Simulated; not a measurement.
Harmonic frequencies (cm⁻¹) at PBE0-D4/def2-TZVP from the program: 44, 71, 111, 127, 147, 305, 381, 429, 502, 523, 572, 597, 718, 776, 778, 984, 1915, 1935, 2190, 2211, 2223.

Question: Which molecule is it?
A. `N[BH][Al]1[CH2][O]1`
B. `CCCl`
C. `[AlH2][SiH](Cl)[AsH2]`
D. `[CH3][AlH][TeH]`

Answer: C.

Wall-clock times of runs on species here: PBE0-D4/def2-TZVP vibrational analysis (4 runs), 66 s to 3.8 min each. They ran on 2 to 4 threads of various AMD EPYC and Arm Neoverse processors. Shared hosts; development build.
